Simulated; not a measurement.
Reaction (redistribution): `[AlH2][NH][SiH2][GeH3]` + `CB(Cl)Cl` → `ClB(Cl)[SiH2][GeH3]` + `C[NH][AlH2]`

Computed with an electronic-structure code on PBE0-D4/def2-TZVP structures; ΔE is electronic, products minus reactants. CCSD(T)/CBS adds triple-zeta CCSD(T) − MP2 to the extrapolated MP2 energy (def2 sets, frozen cores). For Ge outer-core shells are correlated without core-valence functions, which leaves a few kJ/mol of doubt a bond. Scalar relativity is left out up to krypton. Each species was taken in one conformer, which may not be the lowest.

```tsv
species	CCSD/def2-TZVPP energy (Eh)
`[AlH2][NH][SiH2][GeH3]`	-2666.15465
`CB(Cl)Cl`	-984.14293
`ClB(Cl)[SiH2][GeH3]`	-3311.93666
`C[NH][AlH2]`	-338.30147
```

(1) Work out ΔE.

Largest T1 diagnostic among the species: 0.013.

Answers

(1) ΔE = (-3311.93666) + (-338.30147) − (-2666.15465) − (-984.14293) = 0.05945 Eh = +156.1 kJ/mol. CCSD(T)/CBS gives +155.1 kJ/mol.

From PBE to PBE0 (25 % exact exchange), in def2-TZVPP and without D4, ΔE moves by +9.2 kJ/mol. In def2-TZVPP, CCSD(T) changes the Hartree–Fock value by −14.5 kJ/mol (the triples alone add −2.9 kJ/mol) and MP2 changes it by −6.1 kJ/mol.

Wall-clock times of runs on species here: PBE0-D4/def2-TZVP vibrational analysis (3 runs), 52 s to 3.2 min each. They ran on 2 to 4 threads of Arm Neoverse V1 (where recorded). Some shared hosts; development build.
